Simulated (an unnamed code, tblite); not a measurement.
Forces on Al(PMe2H)Cl3 (C₂H₇AlCl₃P) at its PBE-D4/def2-SVP geometry. Charge 0, multiplicity 1.

The xTB rows come from tblite.

GFN1-xTB (tblite), largest force 1.24 eV/Å:

```xyz
14
positions Å, forces eV/Å
Al   -2.137   -0.147    0.388    0.185   -0.005   -0.047
P     0.200    0.474    0.249   -1.049    0.428    0.501
C     1.281   -0.811    0.982    0.333   -0.061    0.027
C     0.719    0.707   -1.493    0.285    0.056   -0.165
H     0.613    1.680    0.895    0.260   -0.562   -0.405
H     1.023   -0.911    2.054    0.257    0.004   -0.493
H     2.356   -0.576    0.867   -0.464   -0.263    0.133
H     1.040   -1.769    0.480    0.276    0.416    0.295
H     0.476   -0.227   -2.037    0.239    0.504    0.152
H     0.112    1.526   -1.927    0.403   -0.367    0.117
H     1.797    0.937   -1.586   -0.524   -0.103   -0.132
Cl   -1.903   -1.962   -0.743   -0.273    0.397    0.295
Cl   -3.116    1.461   -0.613    0.130   -0.493    0.318
Cl   -2.460   -0.381    2.482   -0.058    0.049   -0.596
```

GFN2-xTB (tblite), largest force 1.09 eV/Å:

```
Al -0.960 -0.292 0.031
P 0.271 0.402 0.185
C 0.167 -0.091 0.080
C 0.107 0.054 -0.158
H 0.058 -0.603 -0.384
H 0.169 0.066 -0.549
H -0.548 -0.125 0.048
H 0.161 0.489 0.237
H 0.164 0.467 0.275
H 0.351 -0.403 0.221
H -0.548 -0.127 0.047
Cl -0.114 0.843 0.525
Cl 0.526 -0.805 0.503
Cl 0.197 0.124 -1.063
```

CAM-B3LYP-D4/def2-TZVP (unnamed code), largest force 0.63 eV/Å:

```
Al 0.043 -0.008 -0.016
P 0.571 0.228 0.009
C -0.034 -0.127 0.047
C -0.072 -0.028 -0.114
H -0.178 -0.455 -0.239
H 0.188 0.049 -0.578
H -0.610 -0.129 0.059
H 0.192 0.512 0.285
H 0.183 0.525 0.264
H 0.374 -0.433 0.213
H -0.608 -0.133 0.059
Cl -0.151 0.271 0.193
Cl 0.107 -0.299 0.183
Cl -0.006 0.026 -0.365
```

Wall times with 14 atoms in the input: CAM-B3LYP-D4/def2-TZVP single point in the unnamed code, 21 s on 4 threads, on Intel Xeon at 2.7 GHz. The hosts were shared, so the times are rough. The unnamed code was a development build.
